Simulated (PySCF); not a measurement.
# Core levels of Germanium Selenide ([Ge]=[Se], GeSe)

Mapped SMILES: `[Ge:1]=[Se:2]`.

[PySCF 2.14 with density-fitted X2C routines: core levels; PBE/pcJ-1 (dyall-v2z on Ge, dyall-v2z on Se), no solvent, Gaussian nuclear model, structure from PBE0-D3(BJ)/def2-SVP]

Spinor energies are not binding energies: they lack relaxation and carry the functional's self-interaction error, while the splittings of deep shells compare well with spectra.

Task: List the spinor energies −ε of Se2 between 25 eV and 9 keV with their spin–orbit splittings (2c X2C, spin–orbit coupling included (SNSO)).

Result: 
| shell | −ε (eV) | splitting (eV) |
| --- | --- | --- |
| 2s | 1604.1 |  |
| 2p1/2 | 1438.6 | 41.31 |
| 2p3/2 | 1397.3 |  |
| 3s | 211.93 |  |
| 3p1/2 | 155.41 | 5.84 |
| 3p3/2 | 149.57 |  |
| 3d3/2 | 52.25 | 0.86 |
| 3d5/2 | 51.39 |  |

Task: List the spinor energies −ε of Ge1 between 25 eV and 9 keV with their spin–orbit splittings (two-component X2C with spin–orbit coupling (screened-nuclear two-electron part)).

Result: 
```tsv
shell	−ε (eV)	splitting (eV)
2s	1370.4	
2p1/2	1218.7	31.50
2p3/2	1187.2	
3s	168.32	
3p1/2	118.37	4.25
3p3/2	114.12	
3d3/2	29.65	0.56
3d5/2	29.09
```

Task: What binding energies does ΔSCF with one localised hole give?

Result: 
```
atom   line  binding energy (eV)  −ε less binding energy (eV)  partner line (eV)  whole shell, scalar  whole shell, non-relativistic
 Se2  3d5/2                60.85                        -9.46        3d3/2 61.72                60.34                          61.78
 Ge1  2p3/2              1219.62                       -32.41      2p1/2 1251.12              1229.71                        1222.12
```

−ε falls short of the binding energy where the functional's self-interaction lifts the orbital by more than relaxation lowers the ion. The scalar and spin–orbit holes differ in self-interaction by up to about an eV, so their difference isn't a pure spin–orbit shift. The partner line adds the orbital splitting. Absolute values are off by a few eV, shifts between compounds are better.

Timing: 3 timed runs behind this (inputs of 2 atoms) needed 8 to 12 s of wall time each, on one thread of Arm Neoverse V1. The hosts were shared, so the times are rough.
